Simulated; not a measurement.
Species: Co V. Configuration: [Ar] 3d5.

Method: non-relativistic Kohn-Sham, BLYP, spin-unpolarised, spherical densities, point nucleus; computed with a radial shooting solver on a logarithmic mesh with Libxc functionals.

Energy parts (hartree):
total: -1378.41232
kinetic: 1377.49985
electron-nucleus: -3232.56932
Hartree: 534.02612
exchange-correlation: -57.36897

Orbitals (lengths in bohr, moments of r in powers of bohr; r(max) is where P^2 peaks; r(90%) holds 90 % of the orbital's charge):
orbital  occ.  eigenvalue (hartree)      <r>  r(90%)   r(max)  <1/r>
1s          2             -278.5939  0.05691   0.101  0.03750  26.51
2s          2             -34.78632   0.2587   0.400   0.2161  5.706
2p          6             -30.51478   0.2262   0.370   0.1732  5.663
3s          2              -5.87180   0.7687    1.15   0.6715  1.838
3p          6              -4.58011   0.7949    1.22   0.6737  1.725
3d          5              -2.43545   0.8771    1.45   0.6364  1.456

The highest occupied level is 3d at -66.272 eV. For comparison, the ionisation energy in NIST's Atomic Spectra Database is 79.5 eV (semi-empirical). In exact Kohn-Sham theory the highest level is minus the ionisation energy, but local and semilocal functionals leave it too shallow, through self-interaction and a potential that decays too fast; potentials with the right tail come closer. The electron density at the nucleus is 1.338e+04 e/bohr^3. Virial ratio -V/T = 2.00066. The density falls to 0.001 e/bohr^3 at r = 2.49 bohr.

Beside tabulated values, note that spin-unpolarised runs miss the spin-polarisation part of the exchange energy of open shells.

Cost: the run behind this took 0.08 s of wall time on one thread (processor not recorded).
